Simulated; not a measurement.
Consider the formal exchange of groups at a Ge–B bond: `O[B]([GeH3])CCl` + `F[SiH](Cl)Cl` → `F[Si](Cl)(Cl)[GeH3]` + `OBCCl`.

Computed with an electronic-structure code on PBE0-D4/def2-TZVP structures; ΔE is electronic, products minus reactants. CCSD(T)/CBS adds triple-zeta CCSD(T) − MP2 to the extrapolated MP2 energy (def2 sets, frozen cores). Functionals use def2-TZVPP. B3LYP here is the variant with VWN-RPA as its local correlation; programs differ in this. For Ge outer-core shells are correlated without core-valence functions, which leaves a few kJ/mol of doubt a bond. Scalar relativity is left out up to krypton. Each species was taken in one conformer, which may not be the lowest.

`O[B]([GeH3])CCl`:

```xyz
11

O     1.582   -0.902    0.475
B     0.463   -0.166    0.297
Ge   -0.389    0.078   -1.588
C    -0.158    0.479    1.597
Cl   -1.611   -0.529    1.914
H     1.911   -1.323   -0.324
H    -0.344    1.558   -2.017
H    -1.852   -0.380   -1.670
H     0.416   -0.721   -2.637
H    -0.504    1.505    1.481
H     0.486    0.402    2.472
```

`F[SiH](Cl)Cl`:

Cartesian coordinates in Å:
```
F 1.480 -0.645 -0.124
Si 0.027 -0.023 -0.109
Cl 0.135 1.830 0.696
Cl -1.162 -1.208 1.021
H -0.479 0.046 -1.484
```

`F[Si](Cl)(Cl)[GeH3]`:

```xyz
8

F     0.927    0.723   -1.945
Si    1.000    0.237   -0.434
Cl    2.196   -1.412   -0.394
Cl    1.896    1.726    0.630
Ge   -1.166   -0.242    0.401
H    -1.795   -1.359   -0.441
H    -2.027    1.025    0.325
H    -1.030   -0.697    1.858
```

`OBCCl`:

```xyz
8

O     0.499   -0.004    1.634
B    -0.389    0.331    0.689
C    -0.181   -0.038   -0.829
Cl    1.345   -0.930   -1.118
H     1.251   -0.483    1.255
H    -1.372    0.930    1.022
H    -0.157    0.858   -1.453
H    -0.997   -0.662   -1.200
```

| level | ΔE (kJ/mol) |
| --- | --- |
| PBE-D4 | -43.1 |
| r2SCAN-D4 | -40.2 |
| B3LYP-D4 | -41.1 |
| ωB97X-V | -37.9 |
| B2PLYP | -36.9 |
| PBE | -42.2 |
| HF/def2-QZVPP | -34.4 |
| CCSD/CBS(def2) | -34.2 |

(1) What does CCSD(T)/CBS give? (Estimate.)

Largest T1 diagnostic among the species: 0.013.

## Answers

(1) The calculation gave: -34.4 kJ/mol. The listed levels differ from it by -8.7, -5.8, -6.7, -3.5, -2.5, -7.8, 0.0, 0.2 kJ/mol.

CCSD(T)/CBS has its own doubt, a few kJ/mol and more with outer-core shells, so smaller differences from it don't rank the levels.

Wall times of runs on species here (5 to 11 atoms): PBE-D4/def2-TZVPP single point (4 runs), 1.4 to 2.7 s each; B3LYP-D4/def2-TZVPP single point (4 runs), 2.8 to 6 s each; r2SCAN-D4/def2-TZVPP single point (4 runs), 2.7 to 5.5 s each; MP2/def2-QZVPP single point (4 runs), 8 to 29 s each; PBE0-D4/def2-TZVP relaxation (4 runs), 12 to 36 s each; CCSD(T)/def2-TZVPP single point (4 runs), 21 s to 4.5 min each. They ran on 2 to 4 threads of Arm Neoverse V2 (where recorded). Some hosts were shared with other jobs. The program was a development build.
